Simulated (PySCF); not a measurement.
Gas-phase equilibrium of 1 mol SF6, 0.14 mol O2 at 800 K and 1.00 bar, among 22 species (S2O, SO2, SF6, O2, F2, O, S2, SF, SOF2, S6, F, FO, O3, SO, S8, SF2, S, SF3, F2O, SF4, SF5, SO3). Only gases are allowed; each row takes one source of thermochemistry for all species, and Cantera finds the minimum.

Energies from PySCF, thermal terms from the rigid-rotor harmonic-oscillator model, ideal gas at 1 bar. S°(298 K) at PBE0/def2-TZVP differs from the NASA 1993 table for SF4 (-5 J/mol/K); whether the harmonic model or the table's entry is off was not settled. † marks an energy on the PBE0/def2-TZVP geometry and frequencies. CCSD(T) freezes the core. Open shells (unrestricted) among the columns below: O2 (multiplicity 3), O (multiplicity 3, electronic degeneracy 9), F (multiplicity 2, electronic degeneracy 6); the rest are closed-shell singlets. Spin-orbit splitting is ignored; it lowers the true energy and changes the entropy of O, F. CCSD(T) isn't extrapolated to the basis-set limit. The harmonic model lacks anharmonicity and excited electronic states, which grow with temperature; levels with a mode under 35 cm⁻¹ are left out.

Molecules larger than those listed are left out. Table species left out: FO2, FS2F (FSSF), SO2F2, S2F2 (SSF2).

Mole fractions:

| thermochemistry | x SF6 | x F | x SOF2 | x O2 | x O | x SF4 | x F2 |
|---|---|---|---|---|---|---|---|
| BLYP/def2-TZVP† | 0.88 | 6.9e-7 | 1.9e-8 | 0.12 | <1e-12 | 2.0e-6 | 1.7e-6 |
| CCSD(T)/def2-SVP† | 0.88 | 1.1e-5 | 2.5e-6 | 0.12 | 1.4e-12 | 2.9e-7 | 1.4e-9 |
| HF/def2-TZVP† | 0.35 | 0.52 | 0.13 | 0.00060 | 0.0015 | 9.4e-6 | <1e-12 |
| r2SCAN/def2-TZVP† | 0.88 | 4.4e-8 | 9.8e-9 | 0.12 | <1e-12 | 2.6e-9 | 2.1e-11 |
| ωB97M-V/def2-TZVP† | 0.88 | 1.1e-7 | 2.5e-8 | 0.12 | <1e-12 | 3.5e-9 | 6.5e-11 |
| ωB97X-V/def2-TZVP† | 0.88 | 8.5e-8 | 2.0e-8 | 0.12 | <1e-12 | 2.7e-9 | 4.4e-11 |
The most sensitive of these is O: it spans a factor of 10^9.2 over these rows; at this temperature one factor of ten is RT ln 10 = 15 kJ/mol.
